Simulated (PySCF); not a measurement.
Computed IR spectrum (relative IR intensity) of a molecule C₃H₄N₂. Geometry optimised at B3LYP-D3(BJ)/def2-SVP. The values are those of a single conformer. Method: B3LYP-D3(BJ)/def2-SVP (PySCF). Frequencies are harmonic and unscaled.

ν (cm⁻¹): 574 (s), 701 (m), 756 (vs), 854 (w), 909 (vw), 926 (w), 942 (w), 1044 (w), 1052 (s), 1147 (m), 1200 (vw), 1285 (w), 1398 (vw), 1437 (m), 1489 (w), 1575 (w), 3236 (w), 3651 (vs) (against the strongest line: vs over 80 %, s over 45 %, m over 15 %, w over 4 %, vw less)

Question: Identify the compound among the candidates.
(A) C1=NCN=C1
(B) c1cn[nH]c1
(C) C/N=C\C#N
(D) c1c[nH]cn1

Answer: B, c1cn[nH]c1
